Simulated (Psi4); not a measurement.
Input for Psi4:
```
memory 2 GB

molecule {
-1 1
  C     1.34206891   -0.30342750   -0.00661096
  C     0.14876589    0.55092354   -0.00453656
  N    -1.30721820   -0.07433856    0.00884616
  H     1.32777328   -0.97632740    0.89192972
  H     1.31633528   -0.98796197   -0.89606266
  H     0.10851373    1.19267402   -0.89918986
  H     0.11990906    1.20426517    0.88213160
  H    -1.32833243   -0.69336521    0.82186557
  H    -1.33868028   -0.70389088   -0.79571234
}

set basis 6-311g**
set scf_type pk
set puream true
set d_convergence 1e-8
set dft_radial_points 99
set dft_spherical_points 590

energy('b3lyp5')
print_variables()
```

Q: What does this run give for the number of basis functions, nuclear repulsion energy, total energy?

A: 
```
Property                          Value
-------------------------  ------------
number of basis functions            90
nuclear repulsion energy     74.5428 Eh
total energy               -134.4375 Eh
```

A gas-phase anion may not be bound at this level; its values then depend on the basis.

Q: Roughly what does it cost on one core?

A: about 22 core-seconds (a rough figure).
